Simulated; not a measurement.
Results of a calculation; reference values are marked as such.
The table gives one normalised radial function P(r) = r R(r) of Ra4+ in [Hg] 6p4 (r in bohr). Level of theory: scalar-relativistic Kohn-Sham, PBEsol, spin-polarised, spherical densities, point nucleus; open shells are filled with parallel spins first (spin-orbit coupling, left out, can overturn this in heavy ions) (a radial shooting solver on a logarithmic mesh with Libxc functionals).

r	P
0.001028	0.0000
0.001187	0.0000
0.001371	0.0000
0.001596	0.0000
0.001843	0.0000
0.002146	0.0000
0.002478	0.0000
0.002885	0.0000
0.003332	0.0000
0.003848	0.0000
0.004479	0.0000
0.005173	0.0000
0.006022	0.0000
0.006955	0.0000
0.008032	0.0000
0.00935	0.0001
0.0108	0.0001
0.01257	0.0002
0.01452	0.0003
0.01677	0.0005
0.01952	0.0008
0.02254	0.0013
0.02624	0.0022
0.03031	0.0036
0.03528	0.0059
0.04075	0.0093
0.04706	0.0145
0.05479	0.0228
0.06327	0.0343
0.07366	0.0515
0.08507	0.0740
0.09824	0.1035
0.1144	0.1426
0.1321	0.1867
0.1538	0.2379
0.1776	0.2860
0.2067	0.3288
0.2388	0.3527
0.2757	0.3511
0.321	0.3131
0.3707	0.2383
0.4316	0.1189
0.4984	-0.0259
0.5756	-0.1902
0.6701	-0.3685
0.7739	-0.5247
0.9009	-0.6593
1.04	-0.7472
1.202	-0.7913
1.399	-0.7912
1.616	-0.7512
1.881	-0.6741
2.172	-0.5764
2.529	-0.4579
2.92	-0.3435
3.373	-0.2386
3.926	-0.1469
4.534	-0.0826
5.279	-0.0389
6.096	-0.0163

Which n and l does it have? It may be an empty orbital.

Answer. n = 5, l = 3: the number of nodes gives n - l - 1 = 1, the rise at small r (about r^(l+1), flatter next to the nucleus through relativity) gives l, and the extent must fit the shell. The curve is that of 5f down; the table hardly tells the two spins apart. 5f down (empty): eigenvalue -29.137 eV, 1 radial node at r = 0.487 bohr, <r> = 1.70 bohr, 90 % of the charge inside 2.70 bohr.

Cost: the calculation behind this took 0.38 s of wall time on one thread (processor not recorded).
